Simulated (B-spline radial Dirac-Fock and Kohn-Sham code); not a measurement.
# How the binding energies of Cf add up

System: the Cf atom, 1s2 2s2 2p6 3s2 3p6 3d10 4s2 4p6 4d10 4f14 5s2 5p6 5d10 5f10 6s2 6p6 7s1 7p1 (not the ground configuration); nuclear rms radius 5.8435 fm (A = 251).

Model: relaxed Dirac-Fock hole states (ΔSCF) with Breit and QED corrections and a finite nucleus. Program: a radial atomic solver. Correlation and solid-state effects are left out. Energies are counted from the vacuum level. Subshells whose hole state is unreliable or did not converge are left out.

All terms are in eV, carry their sign (relaxation lowers the binding energy) and add up to the binding energy; ⟨r⟩ is the mean radius of the orbital in the initial state.

```tsv
subshell	−ε (Koopmans)	relaxation	Breit	self-energy	vacuum polarisation	binding energy	⟨r⟩ (bohr)
K	135977.0	-114.20	-599.96	-443.75	122.10	134941.2	0.012
L1	26227.7	-69.78	-77.04	-75.91	20.38	26025.4	0.051
L2	25323.6	-76.09	-127.69	-9.20	3.03	25113.7	0.041
L3	20052.3	-68.65	-64.49	-7.09	-0.58	19911.5	0.052
M1	6844.5	-41.55	-15.68	-17.86	4.82	6774.2	0.133
M2	6431.7	-43.33	-26.34	-2.65	0.80	6360.1	0.125
M3	5185.6	-39.19	-12.42	-1.94	-0.18	5131.9	0.145
M4	4545.6	-43.17	-11.36	1.05	-0.21	4491.9	0.125
M5	4304.2	-41.86	-7.53	0.46	-0.19	4255.0	0.130
N1	1855.7	-21.67	-3.75	-4.87	1.33	1826.7	0.289
N2	1664.5	-21.91	-6.42	-0.64	0.21	1635.8	0.286
N3	1325.5	-19.71	-2.58	-0.46	-0.06	1302.7	0.323
N4	1023.7	-20.14	-2.01	0.32	-0.07	1001.8	0.317
N5	962.5	-19.51	-1.07	0.17	-0.06	942.0	0.328
N6	564.6	-20.71	-0.16	0.29	-0.05	544.0	0.313
N7	548.0	-20.34	0.26	0.23	-0.05	528.2	0.318
O1	439.9	-10.61	-0.89	-1.26	0.35	427.5	0.594
O2	360.1	-10.23	-1.47	-0.13	0.05	348.3	0.614
O3	274.7	-8.87	-0.49	-0.08	-0.02	265.2	0.691
O4	155.2	-7.89	-0.27	0.09	-0.02	147.1	0.763
O5	142.1	-7.47	-0.08	0.06	-0.02	134.6	0.790
O6,7	12.67	-4.52	0.11	0.05	-0.01	8.30	1.189
P2	43.29	-2.82	-0.23	-0.01	0.01	40.24	1.468
P3	28.92	-2.11	-0.05	0.00	-0.01	26.76	1.737
Q1	7.04	-0.32	-0.01	-0.02	0.01	6.70	4.022
Q2,3	3.11	-0.05	0.00	0.00	0.00	3.06	6.532
```

For the deepest level, K (1s), the Breit terms make up -0.445 % of the binding energy, QED -0.238 % and orbital relaxation -0.085 %.

Values without a named source are computed, but for edge energies of neutral atoms, which are taken from tables.
